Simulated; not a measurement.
Question: Coulomb parameter of the 5f shell of the americium ion Am2+ in the model configuration [Rn] 5f5.5 7p1.5, as a second difference U = [E(n + 1) + E(n - 1) - 2 E(n)] / (1)^2 with all orbitals relaxed. "Bare": the charge of the atom changes with n. "Screened": the 7p shell takes up the change at fixed total charge, which measures U(5f,5f) + U(7p,7p) - 2 U(5f,7p). Method: scalar-relativistic Kohn-Sham, LDA (Slater exchange, Perdew-Wang correlation), spin-unpolarised, spherical densities, finite nucleus; Fermi nuclear charge, rms radius 5.9048 fm; computed with a radial shooting solver on a logarithmic mesh with Libxc functionals. Estimate both.

Answer: U(bare) = 13.714 eV, U(screened by 7p) = 5.457 eV, against the Slater integral F0(5f,5f) = 20.290 eV with frozen orbitals.

Time and hardware: 5 timed runs behind this took 0.16 to 0.19 s of wall time each (median 0.18 s), on one thread of AMD EPYC 7R43. The hosts were shared, so the times are rough.
